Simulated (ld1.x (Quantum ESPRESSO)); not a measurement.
# Zn: PAW pseudisation with PBE, scalar-relativistic reference atom.

ld1.x (Quantum ESPRESSO) 7.5 was run on this input:

```
&input
   title='Zn', zed=30., rel=1, dft='PBE', iswitch=3,
   config='[Ar] 3d10 4s0 4p0',
   nld=3, rlderiv=2.30, eminld=-10.0, emaxld=5.0, deld=0.04
 /
 &inputp
   pseudotype=3, lpaw=.true., tm=.true., lloc=-1, rcloc=1.10,
   nlcc=.true., new_core_ps=.true.,
   which_augfun='PSQ', rmatch_augfun_nc=.true.,
   file_pseudopw='Zn.UPF', file_wfcaegen='ae.wfc', file_wfcncgen='nc.wfc', file_beta='beta', file_chi='chi', file_wfcusgen='us.wfc'
 /
6
4S  1  0   0.00   0.00  1.55  2.10  0.0
4S  1  0   0.00  -1.25  1.55  2.10  0.0
3P  2  1   6.00   0.00  1.10  1.40  0.0
4P  3  1   0.00   0.00  1.10  1.40  0.0
3D  3  2  10.00   0.00  1.00  1.25  0.0
3D  3  2   0.00  -0.65  1.00  1.25  0.0
 &test
   configts(1)='3p6 3d10 4s0 4p0'
 /
```

Command:

```bash
ld1.x < Zn.in > Zn.out
```

Resulting log (shortened: banner, matrices, multipoles, cross overlaps and the repeated all-electron block are left out):

```
Program LD1 v.7.5
     --------------------------- All-electron run ----------------------------

     Zn
     scalar relativistic calculation

     atomic number is 30.00
     dft =PBE   lsd =0 sic =0 latt =0  beta=0.20 tr2=1.0E-14
     Exchange-correlation= PBE
                           (   1   4   3   4   0   0   0)
     mesh =1201 r(mesh) =  99.36527 a.u. xmin = -7.00 dx = 0.01250
     1 Ry =  13.60569312 eV, c = 137.03599908

     n l     nl                  e(Ry)          e(Ha)          e(eV)
     1 0     1S 1( 2.00)      -701.6752      -350.8376     -9546.7768
     2 0     2S 1( 2.00)       -86.6442       -43.3221     -1178.8539
     2 1     2P 1( 6.00)       -75.3062       -37.6531     -1024.5927
     3 0     3S 1( 2.00)       -11.0331        -5.5166      -150.1132
     3 1     3P 1( 6.00)        -7.6665        -3.8332      -104.3080
     3 2     3D 1(10.00)        -2.2679        -1.1339       -30.8560
     4 0     4S 1( 0.00)        -1.6926        -0.8463       -23.0292
     4 1     4P 1( 0.00)        -1.1508        -0.5754       -15.6578

     final scf error:  5.9E-15 reached in  30 iterations

     Etot =   -3589.958585 Ry,   -1794.979293 Ha,  -48843.874834 eV

     Ekin =    3647.173216 Ry,    1823.586608 Ha,   49622.319549 eV
     Encl =   -8608.324907 Ry,   -4304.162454 Ha, -117122.226993 eV
     Eh   =    1513.352001 Ry,     756.676000 Ha,   20590.202907 eV
     Exc  =    -142.158895 Ry,     -71.079447 Ha,   -1934.170296 eV

     normalization and overlap integrals

     s(1S/1S) =  1.000000  <r> =   0.0503  <r2> =    0.0034  r(max) =   0.0329
     s(2S/2S) =  1.000000  <r> =   0.2262  <r2> =    0.0604  r(max) =   0.1894
     s(2P/2P) =  1.000000  <r> =   0.1983  <r2> =    0.0482  r(max) =   0.1513
     s(3S/3S) =  1.000000  <r> =   0.6817  <r2> =    0.5371  r(max) =   0.5908
     s(3P/3P) =  1.000000  <r> =   0.7139  <r2> =    0.6021  r(max) =   0.5908
     s(3D/3D) =  1.000000  <r> =   0.8803  <r2> =    1.0203  r(max) =   0.5691
     s(4S/4S) =  1.000000  <r> =   2.2177  <r2> =    5.5983  r(max) =   1.8895
     s(4P/4P) =  1.000000  <r> =   2.6963  <r2> =    8.3110  r(max) =   2.3078

     ------------------------ End of All-electron run ------------------------

     --------------------- Generating PAW atomic setup --------------------

      Generating local potential from pseudized AE potential:
      Matching radius rcloc =   1.1000

      Local pseudo, rcloc= 1.104 Estimated cut-off energy=    19.61 Ry

      Computing core charge for nlcc:

       r > 0.31 : true rho core
      Core charge pseudized with two Bessel functions
      Integrated core pseudo-charge :   9.54
      Wfc-us  4S rcutus= 2.114  Estimated cut-off energy=    10.31 Ry
      Wfc-us  4S rcutus= 2.114  Estimated cut-off energy=    11.14 Ry
      Wfc-us  3P rcutus= 1.417  Estimated cut-off energy=    43.13 Ry
      Wfc-us  4P rcutus= 1.417  Estimated cut-off energy=    82.22 Ry
      Wfc-us  3D rcutus= 1.251  Estimated cut-off energy=    74.36 Ry
      Wfc-us  3D rcutus= 1.251  Estimated cut-off energy=   103.00 Ry

     Required augmentation: PSQ   radius:    2.100000

     Q pseudized with Bessel functions
     Expected ecutrho=     412.3714 due to l1=  2   l2=  2

     Estimated PAW energy = -449.974266 Ryd

     ------------------- End of pseudopotential generation -------------------

     Computing logarithmic derivative in   2.29348
     Computing logarithmic derivative in   2.29348
     Computing the partial wave expansion
     R is outside the sphere for l=    0 j= 0.00
     R is outside the sphere for l=    0 j= 0.00
     R is outside the sphere for l=    1 j= 0.00
     R is outside the sphere for l=    1 j= 0.00
     R is outside the sphere for l=    2 j= 0.00
     R is outside the sphere for l=    2 j= 0.00

     ---------------------- Testing the pseudopotential ----------------------

     Zn
     scalar relativistic calculation

     atomic number is 30.00   valence charge is 18.00
     dft = SLA  PW   PBX  PBC   lsd =0 sic =0 latt =0  beta=0.20 tr2=1.0E-14
     mesh =1201 r(mesh) =  99.36527 xmin = -7.00 dx = 0.01250

     n l     nl             e AE (Ry)        e PS (Ry)    De AE-PS (Ry)
     2 1     3P   1( 6.00)       -7.66650       -7.66651        0.00001
     3 2     3D   1(10.00)       -2.26787       -2.26789        0.00002
     1 0     4S   1( 0.00)       -1.69262       -1.69262        0.00000
     3 1     4P   1( 0.00)       -1.15083       -1.15082       -0.00001

     eps = 2.3E-15  iter =  4

     Etot =   -3589.958585 Ry,   -1794.979293 Ha,  -48843.874834 eV
     Etotps =  -449.974308 Ry,    -224.987154 Ha,   -6122.212354 eV

     Ekin =     424.712352 Ry,     212.356176 Ha,    5778.505921 eV
     Encl =   -1022.852565 Ry,    -511.426282 Ha,  -13916.618103 eV
     Ehrt =     290.324780 Ry,     145.162390 Ha,    3950.069857 eV
     Ecxc =    -142.158875 Ry,     -71.079438 Ha,   -1934.170029 eV
     (Ecc =     -51.169883 Ry,     -25.584942 Ha,    -696.201732 eV)

     ---------------------- End of pseudopotential test ----------------------
```

Note: ghost state, extra bound levels that the all-electron valence spectrum of the same l lacks: s at -113.7 eV (p not tested). A true bound ghost makes a file unfit for plane-wave use. Its overlap operator is not positive definite in a basis up to 400 Ry (lowest eigenvalue p -0.31), so the file is unfit for use: the generalised eigenproblem breaks down once the basis is large enough, and its test numbers describe a broken file.

Generation and configuration tests took about 1.9 s on one core of a shared server CPU.
